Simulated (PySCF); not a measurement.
C$_{4}$H$_{6}$O$_{3}$, charge -1, doublet, at a GFN2-xTB geometry (a state made from the parent by changing its charge; the spin is typed, not shown lowest) (in this run its highest filled SCF level lies above zero, so its values depend strongly on the basis, on diffuse functions most of all); MP2/STO-3G in PySCF.

This input is right and runs as meant.

Input for PySCF:
```python
from pyscf import gto, scf, mp

mol = gto.M(
    atom='''
C     2.31764323   -0.26575108    0.24984120
C     0.94254738   -0.15006165   -0.41144526
C    -0.02381764   -1.29657409    0.01109014
O    -1.05349575   -0.67440840    0.70285114
C    -1.12324622    0.71064637    0.21064008
O    -1.96828180    1.01699107   -0.67778709
O     0.30022959    1.01881462   -0.00897010
H     2.19966132   -0.28107632    1.33099408
H     2.92681969    0.59447649   -0.02087336
H     2.81909338   -1.17751431   -0.07441040
H     1.07334601   -0.16343727   -1.51219353
H    -0.39783032   -1.82807985   -0.88282779
H     0.47253331   -2.02510430    0.66980260
''',
    basis='sto-3g',
    charge=-1,
    spin=1,
    verbose=4,
)

mf = scf.UHF(mol)
mf.kernel()

pt = mp.MP2(mf)
pt.kernel()
print('E(MP2) = %.10f' % pt.e_tot)
```

It converges to -374.77001 Eh.

Edit:
```diff
-mf = scf.UHF(mol)
+mf = scf.RHF(mol)
 mf.kernel()
```

**Question.** What does the program do after this edit?

**Answer.** A restricted method was typed for an open shell. The run ends without an error, but with the result of another method (restricted open-shell): -374.76836 Eh against -374.77001 Eh for the correct input (1.04 kcal/mol). Signs: <S^2> 0.75 in place of 0.76; MP2 correlation energy -0.2990 Eh in place of -0.2977 Eh.

Edit:
```diff
     charge=-1,
-    spin=1,
+    spin=2,
 )
```

**Question.** What does the program do after this edit?

**Answer.** spin was given the multiplicity 2S+1, but PySCF reads 2S. The program stops before any SCF cycle: `RuntimeError: Electron number 55 and spin 2 are not consistent`.

Edit:
```diff
 mf = scf.UHF(mol)
-mf.kernel()
+mf.kernel
+print('E =', mf.e_tot)
```

**Question.** What happens when this is run?

**Answer.** mf.kernel was named but not called. The script prints E = 0, as no SCF has run by then; the correlated step runs the SCF itself and ends at -374.77001 Eh, so the printed SCF energy alone is wrong.

Edit:
```diff
-H     1.07334601   -0.16343727   -1.51219353
+Hh     1.07334601   -0.16343727   -1.51219353
```

**Question.** Predict the outcome of the edited job.

**Answer.** The element symbol of atom 11 was typed as Hh. The program stops before any SCF cycle: `RuntimeError: Unsupported atom symbol HH`.
